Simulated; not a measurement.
**Competing steps**

Reactants: CH₆OSi ([CH3][O][SiH3]) + CH₄ (brackets give SMILES or just the links). Saddle points were found for several chosen steps; others may exist. Gas-phase electronic energies, without zero-point energy, by CCSD(T) at an estimated basis limit (MP2 extrapolated from triple and quadruple zeta, plus CCSD(T) − MP2 in triple zeta); the program, def2-TZVPP and QZVPP, frozen cores, on PBE0-D4/def2-TZVP structures. Extrapolation: Hartree–Fock as exp(−7.88 √X), correlation as X^−2.97. No counterpoise correction.

Rank the steps by the energy of their saddle points, lowest first, and give each saddle's height above the lowest. (An estimate is asked for; the value comes from the calculation.)
A. four-centre ligand exchange, to CH₆Si ([CH3][SiH3]) + CH₄O ([CH3][OH]) (breaks or loosens C–H, O–Si; forms C–Si, H–O)
B. four-centre ligand exchange, to C₂H₈OSi (CO[SiH2]C) + H₂ (breaks or loosens C–H, H–Si; forms C–Si, H–H)

By the calculation: A (0.000 eV), B (0.237 eV). Heights count from the lowest.

The lowest of these saddles lies at 2.857 eV relative to the separated reactants.

Does the lowest of these saddles lead to the lowest end structure (the products still in contact)? (A judgement: the text doesn't fix the answer.)

By the calculation: No: the step over a higher saddle ends lower. Relative to the separated reactants, the ends lie at 0.855 (CH₆Si ([CH3][SiH3]) + CH₄O ([CH3][OH])); 0.149 (C₂H₈OSi (CO[SiH2]C) + H₂) eV.

No T1 diagnostic of these runs exceeds 0.012.

For scale, one of the runs: CCSD(T)/def2-TZVPP, 275 basis functions, launched by `dft run in.yaml --threads 8 --pin off --events-out ev --progress --plain --max-ram 19148MiB`. Hardware: 8 CPU threads of an AMD EPYC 9R45, shared host. Wall time 33 s; peak host memory 7.6 GiB.
